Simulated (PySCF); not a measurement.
C3H8AlCl, SMILES C[CH2][Al]([CH3])[Cl]. Atoms are numbered in the order given.

```xyz
13

Al    -0.4211    -0.3839     0.0000
Cl     1.6768    -0.7419     0.0000
C     -1.5912    -1.9448     0.0000
H     -1.3996    -2.5780     0.8837
H     -1.3996    -2.5780    -0.8837
H     -2.6603    -1.6766     0.0000
C     -1.0165     1.4817     0.0000
C      0.0640     2.5726     0.0000
H     -1.6888     1.6010     0.8727
H     -1.6888     1.6010    -0.8727
H      0.7189     2.4954    -0.8828
H      0.7189     2.4954     0.8828
H     -0.3700     3.5868     0.0000
```

Geometry: B3LYP-D3(BJ)/def2-SVP. The structure was generated by enumeration; whether it is a known compound was not checked. One conformer was computed; it need not be the lowest.

Calculation: PBE/def2-TZVP (PySCF).

ESP charges are fitted to the potential on shells at 1.4 to 2.0 van der Waals radii. Atomic charges (e):

| atom | ESP fit | meta-Löwdin | IAO | Mulliken | Löwdin |
|---|---|---|---|---|---|
| Al1 | 0.75 | 0.83 | 1.00 | 0.52 | -0.11 |
| Cl2 | -0.33 | -0.34 | -0.36 | ___ | 0.27 |
| C3 | -0.81 | -0.66 | -0.82 | -0.56 | -0.49 |
| H4 | 0.19 | 0.14 | 0.17 | ___ | 0.15 |
| H5 | 0.19 | 0.14 | 0.17 | ___ | 0.15 |
| H6 | 0.17 | 0.13 | 0.16 | ___ | 0.14 |
| C7 | -0.13 | -0.49 | -0.63 | ___ | -0.43 |
| C8 | -0.18 | -0.33 | -0.41 | ___ | -0.34 |
| H9 | 0.02 | 0.12 | 0.15 | 0.12 | 0.16 |
| H10 | 0.02 | 0.12 | 0.15 | 0.12 | 0.16 |
| H11 | 0.04 | 0.11 | 0.14 | 0.12 | 0.12 |
| H12 | 0.04 | 0.11 | 0.14 | 0.12 | 0.12 |
| H13 | 0.06 | 0.11 | 0.14 | 0.12 | 0.12 |

Task: Some entries are withheld; supply them. (Estimate from the structure and the level; the computed values follow.)

Result: 
- Cl2, Mulliken: -0.27
- H4, Mulliken: 0.14
- H5, Mulliken: 0.14
- H6, Mulliken: 0.14
- C7, Mulliken: -0.38
- C8, Mulliken: -0.34
